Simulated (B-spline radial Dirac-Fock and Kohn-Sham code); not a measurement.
## Photoabsorption cross section of Es⁴⁺ by shell

System: einsteinium as Es⁴⁺, [Rn] 5f9.

Model: a relativistic central-field model (Hartree-Slater potential of the initial state, Latter tail, multipole expansion of the photon field, Dirac-Fock thresholds). Program: a radial B-spline solver.

Computed thresholds (eV): K 138448.5, L1 26848.8, L2 25920.8, L3 20439.5, M1 7045.9, M2 6623.9, M3 5326.6, M4 4676.3, M5 4427.9, N1 1945.8, N2 1750.6, N3 1397.1, N4 1090.2, N5 1027.1, N6 621.3, N7 604.4, O1 495.5, O2 413.7, O3 324.4, O4 202.2, O5 188.7, O6 56.95, O7 54.93, P1 112.6, P2 84.90, P3 68.29.

```tsv
photon energy (eV)	total (b)	K (%)	L (%)	M (%)	N (%)	O (%)	P (%)
72.6	1.995e+07	–	–	–	–	95.7	4.3
73.4	2.010e+07	–	–	–	–	95.9	4.1
109	1.351e+07	–	–	–	–	94.4	5.6
159	2.822e+06	–	–	–	–	87.6	12.4
293	552900	–	–	–	–	79.9	20.1
334	824300	–	–	–	–	88.9	11.1
370	825300	–	–	–	–	90.4	9.6
578	804600	–	–	–	–	94.6	5.4
1030	3.080e+06	–	–	–	86.1	13.3	0.6
1290	2.215e+06	–	–	–	86.2	13.1	0.7
1570	1.612e+06	–	–	–	86.4	12.9	0.7
1640	1.476e+06	–	–	–	86.2	13.1	0.7
1700	1.371e+06	–	–	–	86.1	13.2	0.7
4370	173700	–	–	–	82.8	16.0	1.2
6780	228500	–	–	73.4	21.6	4.6	0.4
6870	221100	–	–	73.4	21.6	4.6	0.4
6880	220400	–	–	73.4	21.6	4.6	0.4
7810	168100	–	–	74.4	20.7	4.5	0.4
32000	17370	–	73.6	19.4	5.4	1.3	0.2
42600	8366	–	74.2	19.0	5.2	1.3	0.2
44000	7695	–	74.2	19.0	5.2	1.3	0.2
```

Run: 5.1 s of CPU time on 1 thread of AMD EPYC 7R43 64-Core Processor (shared host), peak memory 0.46 GiB.
